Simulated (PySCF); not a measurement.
Species: Rh(C5H4F)(CO)2, C₇H₄FO₂Rh (singlet state).
Bonds: Rh1–C2, Rh1–C4, Rh1–C5, Rh1–C6, Rh1–C7, Rh1–C12, Rh1–C14, C2–F3, C2–C4, C2–C7, C4–C5, C5–C6, C6–C7, C12–O13, C14–O15. Hydrogens: H8 on C4; H9 on C5; H10 on C6; H11 on C7.

Method: PBE0-D3(BJ)/def2-SVP geometry optimisation, gas phase, def2 core potentials past Kr (PySCF); density fitting, grid level 1; the optimiser is geomeTRIC in internal coordinates, started from a GFN2-xTB structure with every atom displaced at random (about 0.03 Å).

Step 0: E = -17117.6622 eV
```
atom  x, y, z in Å  |  force x, y, z in eV/Å
Rh1     0.0262   -0.0942   -0.8609   -2.260   1.354   0.088
C2      1.1416   -0.1492    0.9928    1.756   0.448   0.887
F3      2.4218   -0.3054    1.1586    1.716  -0.534  -0.095
C4      0.6047    1.1386    1.0537   -5.254  -0.964  -0.490
C5     -0.8839    0.8392    1.0092    2.379   2.604   0.999
C6     -1.0703   -0.5516    1.0299    1.205  -1.708   0.668
C7      0.2382   -1.1937    1.1033   -2.812  -0.230  -0.134
H8      1.0389    2.0982    1.1921    0.647   0.739  -0.121
H9     -1.6691    1.6000    1.2378    0.555  -0.549  -0.724
H10    -2.0125   -1.0700    1.2277    0.048   0.079  -0.404
H11     0.4042   -2.2360    1.3035    0.333  -0.442  -0.109
C12     1.2839   -0.0648   -2.1717   -2.316  -0.531   2.397
O13     1.9670   -0.0698   -3.0510    2.903   0.171  -3.288
C14    -1.3887    0.0084   -2.1632    1.923  -0.704   0.718
O15    -2.1347   -0.0259   -3.0179   -0.824   0.265  -0.393
```

Step 1: E = -17118.3504 eV
```
atom  x, y, z in Å  |  force x, y, z in eV/Å
Rh1    -0.0028   -0.0780   -0.8465   -0.558   0.756  -0.396
C2      1.1695   -0.1449    1.0331    0.330  -0.626   0.232
F3      2.4717   -0.3751    1.1442   -0.085   0.458  -0.083
C4      0.5190    1.1271    1.0501   -0.429   0.384   0.181
C5     -0.8790    0.8733    1.0346    1.051  -0.098   0.505
C6     -1.0511   -0.5487    1.0640    0.101  -0.826   0.315
C7      0.2206   -1.2003    1.1150   -0.793   0.379   0.196
H8      0.9575    2.1157    1.1546    0.279  -0.042  -0.211
H9     -1.6462    1.6269    1.1967   -0.116   0.004  -0.395
H10    -1.9937   -1.0693    1.2242   -0.114   0.031  -0.303
H11     0.3985   -2.2602    1.2782    0.140   0.020  -0.148
C12     1.2697   -0.0720   -2.2029   -0.445  -0.203   0.392
O13     1.9995   -0.0555   -3.0798    0.388   0.046  -0.290
C14    -1.3429   -0.0089   -2.1446    0.651  -0.445   0.183
O15    -2.1231   -0.0060   -2.9770   -0.402   0.164  -0.179
```

Problem. Estimate the geometry and energy of step 2. (The exact step hangs on the optimiser's Hessian estimate; all steps are aligned on step 1, rigid shifts and turns removed.)

Solution. E = -17118.4421 eV, largest force 0.894 eV/Å
```
atom  x, y, z in Å  |  force x, y, z in eV/Å
Rh1    -0.0218   -0.0694   -0.8401    0.027   0.340  -0.299
C2      1.1665   -0.1458    1.0547    0.235  -0.258   0.053
F3      2.4796   -0.3214    1.1522   -0.307   0.027  -0.052
C4      0.5233    1.1349    1.0597    0.478  -0.119   0.190
C5     -0.8424    0.8556    1.0471   -0.826   0.026   0.341
C6     -1.0661   -0.5745    1.0688    0.381   0.256   0.176
C7      0.2000   -1.2000    1.1269    0.291  -0.141   0.237
H8      0.9891    2.1203    1.1253    0.040  -0.207  -0.131
H9     -1.6099    1.6128    1.1538   -0.257   0.106  -0.276
H10    -2.0219   -1.0867    1.1730   -0.024   0.107  -0.167
H11     0.3942   -2.2625    1.2620    0.121   0.048  -0.127
C12     1.2507   -0.0745   -2.1985    0.253  -0.086  -0.211
O13     2.0084   -0.0499   -3.0614   -0.269  -0.010   0.374
C14    -1.3361   -0.0242   -2.1356   -0.085  -0.100  -0.100
O15    -2.1465    0.0094   -2.9438   -0.056   0.012  -0.008
```

The energy changes by -0.0917 eV. The first-order estimate −F·Δx gives -0.2074 eV and the mean of the old and new forces, exact on a quadratic surface, -0.0915 eV. The step makes an angle of 56° with the force vector and moves no atom by more than 0.061 Å.

The cost below is that of the whole optimisation. On one thread, AMD EPYC 9R14 (x86_64), no GPU, shared host with 96 logical CPUs at a one-minute load of 8.8, this took 2.8 min wall and 0.89 GiB of memory at its peak.
